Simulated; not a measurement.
Md XIV, configuration [Hg] 5f6 6p2. Method: non-relativistic Kohn-Sham, LB94 model potential, spin-polarised, spherical densities, point nucleus; open shells are filled with parallel spins first (spin-orbit coupling, left out, can overturn this in heavy ions); relativity is left out, which matters for an element this heavy; computed with a radial shooting solver on a logarithmic mesh with Libxc functionals.

Normalised radial functions P(r) = r R(r), r in bohr:

```
   r/bohr * 5p down, o 6s up, + 6s down (the largest magnitude, 1.5, reaches the edge; | marks zero, & curves that meet)
  0.00156                             *&
 0.002064                             *&
 0.002753                             * &
 0.003672                             |*&
 0.004858                             |* &
 0.006479                             |* &
 0.008642                             | *&
  0.01153                             | & *
  0.01525                             |&   *
  0.02034                             &      *
  0.02713                          &  |       *
   0.0359                         &   |       *
  0.04788                         &   |    *
  0.06386                           *&|
  0.08449                    *        |  &
   0.1127                  *          |     &
   0.1503                         *   |  &
   0.1989                        &    |         *
   0.2652                    &        |               *
   0.3538                            &|   *
   0.4681            *                |          &
   0.6243  *                          |        &
   0.8327         *            &      |
    1.102         &           *       |
    1.469            &              * |
     1.96                      &      *
    2.593                            &*
    3.459                             &
```

5p down: eigenvalue -508.53 eV, 3 radial nodes at r = 0.0594, 0.163, 0.374 bohr, <r> = 0.661 bohr, 90 % of the charge inside 0.933 bohr. 6s up: eigenvalue -251.22 eV, 5 radial nodes at r = 0.0189, 0.0696, 0.169, 0.358, 0.743 bohr, <r> = 1.23 bohr, 90 % of the charge inside 1.71 bohr. 6s down: eigenvalue -248.07 eV, 5 radial nodes at r = 0.0189, 0.0696, 0.169, 0.358, 0.742 bohr, <r> = 1.23 bohr, 90 % of the charge inside 1.71 bohr.

Cost: the calculation behind this took 0.28 s of wall time on one thread (processor not recorded).
